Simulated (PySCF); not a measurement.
Lowest singlet excitation (eV) of eight silicon and germanium compounds: TDA-PBE beside TDA-B3LYP, computed with PySCF for isolated molecules in the bases named; differences from unrounded values. The eight are the first of their class met in an unordered collection, after screening for sound electronic states; none was chosen by its value. Each molecule has one DFT geometry for both levels.

| molecule | basis | TDA-B3LYP |
|---|---|---|
| C₂H₄F₂Si, SMILES C(/F)=C(\F)[SiH3] | def2-SVPD | 6.37 |
| C3H7ClSi, SMILES C[SiH2]/C=C/Cl | def2-SVPD | 6.40 |
| C2H13NSi3, SMILES C[SiH](C)N[SiH2][SiH3] | def2-SVPD | 5.58 |
| CH10O2Si3, SMILES [Si@H](O)(C)O[SiH2][SiH3] | def2-SVPD | 6.37 |
| CH₈Cl₂Si₃, SMILES [SiH3]C[Si]([SiH3])(Cl)Cl | def2-SVPD | 6.41 |
| ClH7OSi3, SMILES [SiH3]O[SiH2][SiH2]Cl | def2-SVPD | 5.50 |
| CH6ClFSi2, SMILES [SiH3]C[Si@@H](Cl)F | def2-SVPD | 7.77 |
| C3H10OSi2, SMILES [SiH2](CO[SiH3])C=C | def2-SVPD | 6.32 |

Question: Estimate the TDA-PBE values and say how TDA-PBE differs from TDA-B3LYP over the set. (An estimate is asked for; the answer gives what the named calculation found.)

Answer: 
| molecule | TDA-PBE | difference |
|---|---|---|
| C₂H₄F₂Si, SMILES C(/F)=C(\F)[SiH3] | 5.94 | -0.43 |
| C3H7ClSi, SMILES C[SiH2]/C=C/Cl | 5.88 | -0.52 |
| C2H13NSi3, SMILES C[SiH](C)N[SiH2][SiH3] | 5.04 | -0.54 |
| CH10O2Si3, SMILES [Si@H](O)(C)O[SiH2][SiH3] | 5.92 | -0.44 |
| CH₈Cl₂Si₃, SMILES [SiH3]C[Si]([SiH3])(Cl)Cl | 5.91 | -0.50 |
| ClH7OSi3, SMILES [SiH3]O[SiH2][SiH2]Cl | 4.98 | -0.52 |
| CH6ClFSi2, SMILES [SiH3]C[Si@@H](Cl)F | 7.16 | -0.61 |
| C3H10OSi2, SMILES [SiH2](CO[SiH3])C=C | 5.28 | -1.04 |
TDA-PBE lies below TDA-B3LYP in 8 and above it in 0 of the eight; the mean signed difference is -0.57 and the largest -1.04 eV.
